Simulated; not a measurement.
# MP2, SCS-MP2 and SOS-MP2 from spin components

System: C5H14Si (SMILES CCC[SiH](C)C), singlet, geometry from GFN2-xTB. Level: the program with MP2/def2-SV(P). Sums are taken with unrounded values, so a last digit can differ.

Input for the program:
Input:
```yaml
crystal:
  periodic: [false, false, false]
  atoms:
    - {symbol: Si, position_ang: [-0.79823228, -0.36113537, -0.15239409]}
    - {symbol: C, position_ang: [-1.19463765, 1.20372493, -1.16159758]}
    - {symbol: C, position_ang: [-2.30394316, -0.82351940, 0.91553205]}
    - {symbol: C, position_ang: [0.68250705, -0.03722414, 1.01133497]}
    - {symbol: C, position_ang: [1.89880518, 0.61581744, 0.35783307]}
    - {symbol: C, position_ang: [2.53439317, -0.26652188, -0.70729643]}
    - {symbol: H, position_ang: [-0.51667707, -1.48049149, -1.07216792]}
    - {symbol: H, position_ang: [-1.36165790, 2.06163337, -0.51567474]}
    - {symbol: H, position_ang: [-0.38488921, 1.45679898, -1.83918837]}
    - {symbol: H, position_ang: [-2.08991868, 1.06698506, -1.76062399]}
    - {symbol: H, position_ang: [-2.58235618, -0.01756971, 1.58840064]}
    - {symbol: H, position_ang: [-2.10385605, -1.70135728, 1.52188709]}
    - {symbol: H, position_ang: [-3.16722409, -1.04445428, 0.29599256]}
    - {symbol: H, position_ang: [0.35090981, 0.60325657, 1.83233010]}
    - {symbol: H, position_ang: [0.99595519, -0.97744302, 1.46934449]}
    - {symbol: H, position_ang: [2.64640855, 0.83442998, 1.12646392]}
    - {symbol: H, position_ang: [1.60416741, 1.56722732, -0.08965520]}
    - {symbol: H, position_ang: [1.84242613, -0.43364964, -1.52857479]}
    - {symbol: H, position_ang: [3.43447372, 0.19951578, -1.10325571]}
    - {symbol: H, position_ang: [2.80474252, -1.23264837, -0.28659741]}
basis:
  gaussian:
    orbitals: def2-SV_P_.json
magnetization: {spin_polarized: false}
correlation: {method: mp2}
```
The basis file holds def2-SV(P) in the JSON format of the Basis Set Exchange.

It gave an SCF energy of -486.177519 Eh, a same-spin correlation energy of -0.167293 Eh and an opposite-spin one of -0.559853 Eh.

Question: Work out the MP2, SCS-MP2 (6/5 and 1/3) and SOS-MP2 (1.3 and 0) correlation and total energies.

Answer: MP2: -0.559853 + (-0.167293) = -0.727146 Eh, total -486.904665 Eh, as the program printed. SCS-MP2: 1.2 × (-0.559853) + (-0.167293)/3 = -0.727588 Eh, total -486.905107 Eh. SOS-MP2: 1.3 × (-0.559853) = -0.727809 Eh, total -486.905328 Eh. Opposite spins carry 77 % of the MP2 correlation; same-spin pairs are already kept apart by exchange.
